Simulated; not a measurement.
Results of a calculation; reference values are marked as such.
All-electron atom: Pu76+ in [Ar]. Code: a radial shooting solver on a logarithmic mesh with Libxc functionals. Model: Dirac Kohn-Sham, LB94 model potential, spin-unpolarised, spherical densities, finite nucleus; Fermi nuclear charge, rms radius 5.8948 fm.

Normalised radial functions P(r) = r R(r) (large component), r in bohr:

r            3p3/2
0.0008225   0.0097
0.0009127   0.0118
0.001021    0.0145
0.001133    0.0175
0.001257    0.0211
0.001406    0.0259
0.00156     0.0312
0.001745    0.0382
0.001936    0.0460
0.002165    0.0562
0.002403    0.0675
0.002666    0.0811
0.002982    0.0985
0.003309    0.1179
0.003701    0.1428
0.004107    0.1702
0.004593    0.2052
0.005097    0.2434
0.005656    0.2880
0.006326    0.3440
0.007019    0.4042
0.007851    0.4788
0.008711    0.5579
0.009744    0.6542
0.01081     0.7540
0.012       0.8637
0.01342     0.9919
0.01489     1.1186
0.01665     1.2602
0.01848     1.3924
0.02067     1.5294
0.02293     1.6443
0.02545     1.7386
0.02846     1.8056
0.03158     1.8234
0.03533     1.7805
0.0392      1.6703
0.04384     1.4635
0.04865     1.1822
0.05398     0.8128
0.06038     0.3230
0.067      -0.2019
0.07494    -0.8136
0.08315    -1.3884
0.093      -1.9661
0.1032     -2.4175
0.1145     -2.7450
0.1281     -2.9238
0.1421     -2.9127
0.159      -2.7176
0.1764     -2.3964
0.1973     -1.9531
0.2189     -1.5086
0.2429     -1.0855
0.2717     -0.6987
0.3015     -0.4251
0.3372     -0.2244
0.3741     -0.1115
0.4185     -0.0462
0.4643     -0.0179

3p3/2: eigenvalue -10231.8 eV, 1 radial node at r = 0.0645 bohr, <r> = 0.141 bohr, 90 % of the charge inside 0.210 bohr.

The run behind this took 0.07 s of wall time on one thread (processor not recorded).
